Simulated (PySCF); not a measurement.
Run record: geometry optimisation, `Oc1ccccc1C(F)(F)F` (2-(trifluoromethyl)phenol).

Method: PBE0-D3(BJ)/def2-SVP geometry optimisation, gas phase (PySCF 2.14.0). Start geometry: GFN2-xTB. A driver script takes a list of jobs; this job's settings line and coordinates (Å) are shown.

Input:
```
{"job": {"xc": "PBE0", "basis": "def2-SVP", "d3": "d3bj", "grid": 2, "kind": "geom"}, "charge": 0, "multiplicity": 1}
O     -0.502144     2.188178    -0.093071
C      0.114257     0.991129    -0.031304
C      1.498740     0.861362     0.009858
C      2.082534    -0.389890     0.063500
C      1.297672    -1.530796     0.080521
C     -0.079930    -1.417327     0.045402
C     -0.673880    -0.165580    -0.009311
C     -2.167383    -0.013425    -0.050518
F     -2.595240     0.579225    -1.178341
F     -2.807533    -1.193112     0.012884
F     -2.643132     0.719757     0.969436
H      0.144255     2.905009    -0.098293
H      2.112920     1.751404    -0.002821
H      3.158213    -0.473670     0.089540
H      1.755929    -2.505664     0.121667
H     -0.702878    -2.297656     0.059441
```

Output:
```
step   0  E = -643.38179330  max force = 0.017693
step   1  E = -643.38281416  max force = 0.007461
step   2  E = -643.38301315  max force = 0.003111
step   3  E = -643.38309684  max force = 0.001912
step   4  E = -643.38313749  max force = 0.001828
step   5  E = -643.38320251  max force = 0.000999
step   6  E = -643.38322832  max force = 0.001140
step   7  E = -643.38324858  max force = 0.000816
step   8  E = -643.38325358  max force = 0.000651
step   9  E = -643.38325657  max force = 0.000344
optimisation converged
```

Energies in Eh; «max force» is the largest Cartesian gradient component in Eh/bohr.

**Question.** How much energy does the optimisation release, in kJ/mol?

**Answer.** E(step 0) − E(last step) = 0.001463 Eh, which is 3.8 kJ/mol.

Summary of the converged run: final energy -643.38326 Eh after 9 steps; dipole 3.77 D.

**Question.** Where do the atoms end?

**Answer.** 0.029 Å rms from the input after alignment:
```
atom  x, y, z in Å
O1    -0.5079    2.1963    0.0827
C2     0.1074    1.0033    0.0360
C3     1.4992    0.8763    0.0201
C4     2.0906   -0.3826   -0.0276
C5     1.3042   -1.5315   -0.0591
C6    -0.0828   -1.4076   -0.0442
C7    -0.6895   -0.1543    0.0020
C8    -2.1882   -0.0272    0.0144
F9    -2.6360    0.6779   -1.0278
F10   -2.7786   -1.2279   -0.0372
F11   -2.6274    0.5781    1.1211
H12    0.1506    2.8987    0.0988
H13    2.1183    1.7781    0.0449
H14    3.1802   -0.4611   -0.0399
H15    1.7660   -2.5195   -0.0959
H16   -0.7172   -2.2947   -0.0696
```

**Question.** How long does this job take on an Intel Xeon Platinum 8488C with one thread, no GPU, shared host with 192 logical CPUs at a one-minute load of 32? And the peak memory of the process?

**Answer.** About 3.1 min, with 0.83 GiB resident at the peak, the Python interpreter and its libraries included.
Labels such as C1 count atoms from 1, the log's own numbers from 0.
